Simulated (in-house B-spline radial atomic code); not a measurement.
The outermost shell (largest non-relativistic mean radius) with and without relativity; Dirac values are averaged over j. Computed with a radial B-spline atomic code at the basis-set limit: non-relativistic Hartree-Fock and Dirac-Hartree-Fock, averages of the configuration (point nuclei without relativity, finite nuclei with it).

For ions that NIST doesn't list, the configuration is carried over from the isoelectronic series.

```tsv
ion	configuration	outermost shell	radius non-relativistic (bohr)	radius Dirac (bohr)	radius change (%)	level non-relativistic (eV)	level Dirac (eV)	spin-orbit splitting (eV)
Al4+	[He] 2s2 2p5	2s	0.60183	0.60013	-0.28266	-199.295	-199.9	-
Ar4+	[Ne] 3s2 3p2	3p	1.3449	1.3436	-0.093994	-73.221	-73.245	0.26767
Ca4+	[Ne] 3s2 3p4	3p	1.1679	1.1664	-0.13257	-86.053	-86.1	0.47026
Cr4+	[Ar] 3d2	?	?	?	?	?	?	?
Fe4+	[Ar] 3d4	?	?	?	?	?	?	?
Mo4+	[Kr] 4d2	4d	1.5098	1.5218	0.79464	-53.553	-52.937	0.28683
Xe4+	[Kr] 4d10 5s2 5p2	?	?	?	?	?	?	?
Lu4+	[Xe] 4f13	5p	1.3769	1.3306	-3.3628	-79.651	-82.418	8.088
Hf4+	[Xe] 4f14	5p	1.3599	1.3119	-3.5334	-80.617	-83.6	8.5809
Bh4+	[Rn] 5f14 6d3	6d	1.7771	1.8218	2.5164	-49.733	-47.314	1.9514
Mc4+	[Rn] 5f14 6d10 7s1	7s	2.4617	1.924	-21.84	-43.788	-58.832	-
```

Q: Fill in the row of Cr4+.

A: outermost shell: 3d; radius non-relativistic (bohr): 1.0115; radius Dirac (bohr): 1.0148; radius change (%): 0.32709; level non-relativistic (eV): -68.814; level Dirac (eV): -68.485; spin-orbit splitting (eV): 0.11202.

Q: Fill in the row of Fe4+.

A: outermost shell: 3d; radius non-relativistic (bohr): 0.91146; radius Dirac (bohr): 0.91449; radius change (%): 0.33186; level non-relativistic (eV): -75.156; level Dirac (eV): -74.763; spin-orbit splitting (eV): 0.18885.

Q: Fill in the row of Xe4+.

A: outermost shell: 5p; radius non-relativistic (bohr): 1.9823; radius Dirac (bohr): 1.9583; radius change (%): -1.2102; level non-relativistic (eV): -52.527; level Dirac (eV): -52.969; spin-orbit splitting (eV): 1.8288.

Time and hardware: 22 timed runs behind this needed 0.03 to 1.7 s of wall time each (median 0.4 s), on one thread (processor not recorded).
